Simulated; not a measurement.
The same redistribution along the group B, Al, Ga, In.

Calculated with an electronic-structure code (gas phase, PBE0-D4/def2-TZVP geometries, no zero-point term in ΔE). CCSD(T)/CBS adds triple-zeta CCSD(T) − MP2 to the extrapolated MP2 energy (def2 sets, frozen cores). This one scheme is used for every species. Double bonds are as drawn, so ΔE can hold a change between cis and trans. Functionals use def2-TZVPP. def2 core potentials past Kr. For Ga, In outer-core shells are correlated without core-valence functions, which leaves a few kJ/mol of doubt a bond. Scalar relativity is left out up to krypton. Each species was taken in one conformer, which may not be the lowest.

| reaction | CCSD(T)/CBS(def2) (kJ/mol) |
| --- | --- |
| `NBO` + `NC(N)=C[SiH3]` → `NB(N)O` + `N/C=C/[SiH3]` | -100 |
| `[NH2][AlH][OH]` + `NC(N)=C[SiH3]` → `[NH2][Al]([NH2])[OH]` + `N/C=C/[SiH3]` | ? |
| `[NH2][GaH][OH]` + `NC(N)=C[SiH3]` → `[NH2][Ga]([NH2])[OH]` + `N/C=C/[SiH3]` | -61 |
| `[NH2][InH][OH]` + `NC(N)=C[SiH3]` → `[NH2][In]([NH2])[OH]` + `N/C=C/[SiH3]` | -33 |

Problem. Fill in the missing values. (An estimate is asked.)

Solution. The program gave: `[NH2][AlH][OH]` + `NC(N)=C[SiH3]` → `[NH2][Al]([NH2])[OH]` + `N/C=C/[SiH3]`: -111.8 kJ/mol.

Largest T1 diagnostic: 0.016, for `[NH2][InH][OH]`.

Wall-clock times of runs on species here (7 to 13 atoms): PBE0-D4/def2-TZVPP single point (10 runs), 1.7 to 11 s each; PBE0-D4/def2-TZVP vibrational analysis (9 runs), 55 s to 7.2 min each. They ran on 2 to 4 threads of various AMD EPYC and Arm Neoverse processors (where recorded). Some hosts were shared, and the program was a development build.
